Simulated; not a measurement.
Coupled-cluster run, C6H10F2Ge (`C=C[CH2][Ge]([F])([F])[CH2]C=C`).

```yaml
crystal:
  periodic: [false, false, false]
  atoms:
    - {symbol: C, position_ang: [2.558122, -1.648818, -0.748487]}
    - {symbol: C, position_ang: [1.813643, -0.958263, 0.105567]}
    - {symbol: C, position_ang: [1.652994, 0.522697, 0.098169]}
    - {symbol: Ge, position_ang: [0.032686, 1.055330, -0.840734]}
    - {symbol: F, position_ang: [0.389653, 1.059947, -2.540194]}
    - {symbol: F, position_ang: [-0.269524, 2.727995, -0.485208]}
    - {symbol: C, position_ang: [-1.636293, 0.087703, -0.578448]}
    - {symbol: C, position_ang: [-1.855026, -0.238326, 0.858454]}
    - {symbol: C, position_ang: [-2.603435, 0.468574, 1.695488]}
    - {symbol: H, position_ang: [3.135211, -1.158015, -1.525743]}
    - {symbol: H, position_ang: [2.615368, -2.729256, -0.698045]}
    - {symbol: H, position_ang: [1.250645, -1.497316, 0.864700]}
    - {symbol: H, position_ang: [2.473849, 1.019030, -0.424350]}
    - {symbol: H, position_ang: [1.589248, 0.933946, 1.108195]}
    - {symbol: H, position_ang: [-2.420259, 0.738305, -0.972500]}
    - {symbol: H, position_ang: [-1.588445, -0.809218, -1.200273]}
    - {symbol: H, position_ang: [-1.333788, -1.115916, 1.235191]}
    - {symbol: H, position_ang: [-3.141387, 1.352923, 1.368940]}
    - {symbol: H, position_ang: [-2.705161, 0.184281, 2.735678]}
basis:
  gaussian: {orbitals: def2-TZVPP}
correlation: {method: ccsd_t}
output: {orbitals: {seedname: orbitals}}
```

```sh
$ dft run in.yaml --threads 4 --pin off --events-out ev --progress --plain --max-ram 46080MiB --backend cuda --devices 0, --max-vram 37GiB
```

Log, shortened:

```
Functional definition: HF
2640 factors; integrals over basis functions are off by at most 9.2e-4 eV
mean field evaluation 1: about -68225.5002 eV, gradient 5.6e1 eV
mean field evaluation 2: about -68225.8661 eV, gradient 5.6e1 eV
mean field evaluation 4: about -68232.7886 eV, gradient 6.4e0 eV
mean field evaluation 8: about -68232.9092 eV, gradient 5.1e-1 eV
mean field -68232.90992470 eV, -2507.5131898052 hartree, gradient 2.6e-6 eV, S^2 0.000000; 0 other end points of the search recorded, 0 dependent functions left out
17 core orbitals not correlated: weight in the atoms' cores, before any rotation towards them, 1.000 or more for the frozen orbitals, at most 0.000 for the correlated occupied ones
reference -68232.90992470 eV, -2507.5131898052 hartree; 31, 31 occupied and 388, 388 virtual orbitals, 2640 factors
second order -47.34167256 eV of doubles, -0.00000000 eV of singles
cycle   1  -47.28724785 eV  change    5.4e-2 eV  update   1.5e-1
cycle   2  -48.41238185 eV  change    -1.1e0 eV  update   4.5e-2
cycle   3  -48.67051056 eV  change   -2.6e-1 eV  update   2.3e-2
cycle   4  -48.65396039 eV  change    1.7e-2 eV  update   5.8e-3
cycle   5  -48.65114679 eV  change    2.8e-3 eV  update   2.3e-3
cycle   6  -48.65314321 eV  change   -2.0e-3 eV  update   7.0e-4
cycle   7  -48.65321525 eV  change   -7.2e-5 eV  update   2.4e-4
cycle   8  -48.65305106 eV  change    1.6e-4 eV  update   8.1e-5
cycle   9  -48.65305927 eV  change   -8.2e-6 eV  update   3.2e-5
perturbative correction -1.94831638 eV, -0.0715993062 hartree
Total energy: -68283.51130034 eV, -2509.3727560613 hartree
```

Hardware: 4 threads of an AMD EPYC 7R13 on a shared host and a share of an NVIDIA H100 80 GB. Wall time 35 s, peak host memory 0.93 GiB.

MP2 recovers 93.6 % of the CCSD(T) correlation energy and the triples give 3.9 %; T1 = 0.0116.
